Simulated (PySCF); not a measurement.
Match the calculated data to a structure.

All candidates are C5H10O2.

* 1H NMR: chemical shifts (computed TMS as zero) by class: 4.98 (2 H), 4.49 (2 H), 3.84 (2 H), 3.27 (3 H), 3.10 (1 H) ppm [GIAO PBE0/pcSseg-1]
* UV, first state: lowest singlet excitation: 7.12 eV (174 nm, f = 0.001) [TDDFT wB97X-D/def2-SVPD]
* 13C NMR: chemical shifts (computed TMS as zero) by class: 80.3 (1 C), 78.3 (2 C), 59.8 (1 C), 39.4 (1 C) ppm [GIAO PBE0/pcSseg-1]
* Polarisability: 66.2 au [wB97X-D/def2-SVPD]
* UV, strongest line: among the 8 lowest singlet transitions: S7 at 8.37 eV (148 nm, f = 0.041) [TDDFT wB97X-D/def2-SVPD]
* Dipole: 0.97 D [wB97X-D/def2-SVPD]
* Rotational structure: rotational constants A, B, C: 6.292, 1.573, 1.354 GHz [GFN2-xTB]
* NMR, other nuclei: isotropic shieldings of nuclei other than C and H, by class: 300 (1 O), 329 (1 O) ppm [GIAO PBE0/pcSseg-1]

Gas-phase values; electronic properties from PySCF, density fitting. Levels stand in brackets. The structure is a single GFN2-xTB conformer in the gas phase; no vibrational or solvent corrections. Each NMR value is the plain mean over a class of atoms that symmetry, rotation or inversion makes alike.

Task: Which candidate is it?
A. `CC[C@@H](C)OC=O`
B. `COCCCC=O`
C. `COCC1COC1`

Result: C. It is `COCC1COC1`. Numbering: `[CH3:1][O:2][CH2:3][CH:4]1[CH2:5][O:6][CH2:7]1`. Its formula, C5H10O2, gives 1 degree of unsaturation: 1 ring and 0 π bonds in the structure found. 5 carbons fall into 4 classes; from least to most shielded: chain sp3 carbon bound to oxygen [C3] (80.3 ppm), ring sp3 carbon bound to oxygen [C5/C7] (78.3 ppm, 2 C, up to 6.4 ppm apart in this geometry), methoxy carbon [C1] (59.8 ppm), four-membered-ring carbon [C4] (39.4 ppm). Hydrogen classes from least to most shielded: 2 H on 2 like atoms (sp3 carbon bound to oxygen), C5/C7 (4.98 ppm), 2 H on 2 like atoms (sp3 carbon bound to oxygen), C5/C7 (4.49 ppm), 2 H on an sp3 carbon bound to oxygen, C3 (3.84 ppm), 3 H on a methoxy carbon, C1 (3.27 ppm, a mean of values up to 0.8 ppm apart in this geometry), 1 H on a four-membered-ring carbon, C4 (3.10 ppm). The other shieldings belong to: 300 ppm, ether oxygen [O2]; 329 ppm, cyclic ether oxygen [O6]. The optimised geometry has point group C1 and is an asymmetric top.

The others, at the same levels:
- `COCCCC=O` fails: it has 5 carbon classes against 4; its computed 13C shifts are 207.5 (1 C), 74.1 (1 C), 61.3 (1 C), 43.5 (1 C), 25.4 (1 C) ppm, 1H shifts are 10.14 (1 H), 3.48 (3 H), 3.47 (2 H), 2.68 (2 H), 1.82 (2 H) ppm and rotational constant A is 4.875 GHz (against 6.292 GHz).
- `CC[C@@H](C)OC=O` fails: it has 5 carbon classes against 4; its computed 13C shifts are 165.7 (1 C), 74.3 (1 C), 33.3 (1 C), 23.1 (1 C), 13.3 (1 C) ppm, 1H shifts are 8.18 (1 H), 4.97 (1 H), 1.64 (1 H), 1.42 (1 H), 1.32 (3 H), 1.08 (3 H) ppm and rotational constant A is 3.792 GHz (against 6.292 GHz).

Each candidate is one conformer, not necessarily the lowest. Dipoles, sizes and rotational constants follow the conformer. The torsions of the flexible species, by atom-mapped SMILES:
- `[CH3:1][O:2][CH2:3][CH:4]1[CH2:5][O:6][CH2:7]1`: C1–O2–C3–C4 -70°, O2–C3–C4–C5 -169°
- `[CH3:1][O:2][CH2:3][CH2:4][CH2:5][CH:6]=[O:7]`: C1–O2–C3–C4 178°, O2–C3–C4–C5 -61°, C3–C4–C5–C6 -73°, C4–C5–C6–O7 -3°
- `[CH3:1][CH2:2][C@@H:3]([CH3:4])[O:5][CH:6]=[O:7]`: C1–C2–C3–C4 175°, C2–C3–O5–C6 150°, C3–O5–C6–O7 0°

Cost: 5 timed runs behind this (inputs of 17 atoms) needed 19 s to 2.1 min of wall time each (median 60 s), on one thread of Intel Xeon at 2.5 GHz (where recorded). For example: PBE0/pcSseg-1 NMR shielding (3 runs), 19 to 60 s each; TDDFT wB97X-D/def2-SVPD, 2.1 min. Each time covers all that its run computed. Some hosts were shared with other jobs.
